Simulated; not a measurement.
Reactions of `CC[SiH2]CS`.

Gas-phase electronic energies from the program, PBE0-D4/def2-TZVP geometries. CBS: MP2 limit from def2 TZ/QZ plus the TZ coupled-cluster correction, frozen cores. This one scheme is used for every species. DFT in def2-TZVPP. B3LYP here is the variant with VWN-RPA as its local correlation; programs differ in this. One conformer a species, not always the lowest.

```tsv
reaction	B2PLYP (kJ/mol)	MP2/CBS(def2) (kJ/mol)	B3LYP-D4 (kJ/mol)	ωB97X-V (kJ/mol)
`CC[SiH2]CS` + H₂S → `SC[SiH2]S` + `CC`	-74	-74	-71	-69
`CC[SiH2]CS` + `FCSS` → `SC[SiH2]SS` + `CCCF`	-68	-69	-63	-65
`CC[SiH2]CS` + `BN` → `BNCS` + `CC[SiH3]`	57	69	59	60
`CC[SiH2]CS` + `CB(O)F` → `CCOB(C)F` + `[SiH3]CS`	68	83	69	68
`CC[SiH2]CS` + `F[SiH3]` → `CC[SiH3]` + `F[SiH2]CS`	-8	-2	-6	-7
`CC[SiH2]CS` + `C[Si](O)(F)Cl` → `CCO[Si](C)(F)Cl` + `[SiH3]CS`	68	82	66	67
`CC[SiH2]CS` + `OCF` → `FCOCS` + `CC[SiH3]`	68	85	71	69
```

(1) Give the CCSD(T)/CBS values in the same order. (Estimate.)

Largest T1 diagnostic: 0.013, for `BNCS`.

Answers

(1) Computed: -70, -68, 64, 75, -5, 74, 78 kJ/mol.

Wall-clock times of runs on species here: PBE0-D4/def2-TZVP vibrational analysis (15 runs), 2.9 s to 3 min each. They ran on 2 to 4 threads of various AMD EPYC, Arm Neoverse and Intel Xeon processors (where recorded). Some shared hosts; development build.
